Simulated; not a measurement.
`CB([SiH3])Br`. Total charge 0; spin multiplicity 1. Geometry: relaxed with PBE0-D4/def2-TZVP.

```xyz
10

C     1.175   -0.918   -0.576
B     0.201   -0.348    0.488
Si   -1.179    1.093    0.163
Br    0.248   -1.050    2.277
H     1.575   -0.129   -1.220
H     0.577   -1.554   -1.245
H     1.990   -1.524   -0.179
H    -2.516    0.660    0.650
H    -1.291    1.457   -1.278
H    -0.780    2.313    0.919
```

Question: What is the dipole moment at r2SCAN/def2-TZVPP? (An estimate is asked.)

Answer: The calculation gave: 1.44 D, with components (0.65, -0.30, -1.25) D in this frame, pointing from negative to positive charge.

Question: And with PBE, B3LYP, ωB97M-V? (Estimate.)

Answer: The calculation gave: PBE 1.34 D, B3LYP 1.40 D, ωB97M-V 1.44 D.

Question: Give the Mulliken charges with r2SCAN, B3LYP, ωB97M-V in def2-TZVPP. (Estimate.)

Answer: The calculation gave: 
```tsv
atom	r2SCAN	B3LYP	ωB97M-V
C1	-0.19	-0.26	-0.29
B2	0.09	0.11	0.05
Si3	0.15	0.11	0.02
Br4	-0.07	-0.08	-0.06
H5	0.08	0.11	0.12
H6	0.08	0.10	0.12
H7	0.08	0.11	0.12
H8	-0.06	-0.06	-0.02
H9	-0.08	-0.08	-0.04
H10	-0.06	-0.06	-0.02
```

B3LYP here is the variant with VWN-RPA as its local correlation; programs differ in this.

Results of the Gaussian-basis code of the program.

Wall times of runs on this molecule (10 atoms): PBE0-D4/def2-TZVPP single point, 1.1 s; B97M-V/def2-TZVPP single point, 2.6 s; wB97M-V/def2-TZVPP single point, 3.5 s; PBE0-D4/def2-TZVP relaxation, 38 s; PBE0-D4/def2-TZVP vibrational analysis, 50 s. They ran on 4 threads of AMD EPYC 9R45. The hosts were shared, and the program was a development build.
